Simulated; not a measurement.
The numbers below are computed, except where a source is named.
Problem. The mean radii <r> (bohr) of the occupied orbitals of an atom or ion are listed with their occupations. Level of theory: scalar-relativistic Kohn-Sham, r2SCAN, spin-polarised, spherical densities, finite nucleus; meta-GGA in the generalised Kohn-Sham scheme; Fermi nuclear charge, rms radius of each element as measured or else 0.836 A^(1/3) + 0.57 fm (a radial shooting solver on a logarithmic mesh with Libxc functionals).

orbital  occ.      <r>
1s down     1  0.01200
1s up       1  0.01200
2s down     1  0.05031
2s up       1  0.05031
2p up       3  0.04811
2p down     3  0.04811
3s up       1   0.1300
3s down     1   0.1300
3p up       3   0.1363
3p down     3   0.1363
3d up       5   0.1247
3d down     5   0.1247
4s up       1   0.2790
4s down     1   0.2791
4p up       3   0.3039
4p down     3   0.3039
4d up       5   0.3140
4d down     5   0.3140
4f up       7   0.3035
4f down     7   0.3034
5s up       1   0.5633
5s down     1   0.5618
5p up       3   0.6310
5p down     3   0.6293
5d up       5   0.7054
5d down     5   0.7034
5f up       4   0.8216
7s up       1    1.773
7s down     1    1.781

Name the element and its charge. Open shells, if any, are filled with parallel spins first.

Solution. Z = 100, fermium, charge +16: Fm16+ in [Xe] 4f14 5d10 5f4 7s2. The 1s radius gives Z: for a bare nucleus <r> = (2 gamma + 1)/(2Z) with gamma = sqrt(1 - (Z/c)^2), 0.01184 bohr for Z = 100, and screening makes it slightly larger (0.01200 here). The occupations add up to 84, and the charge is Z minus that.

Time and hardware: the calculation behind this took 0.32 s of wall time on one thread (processor not recorded).
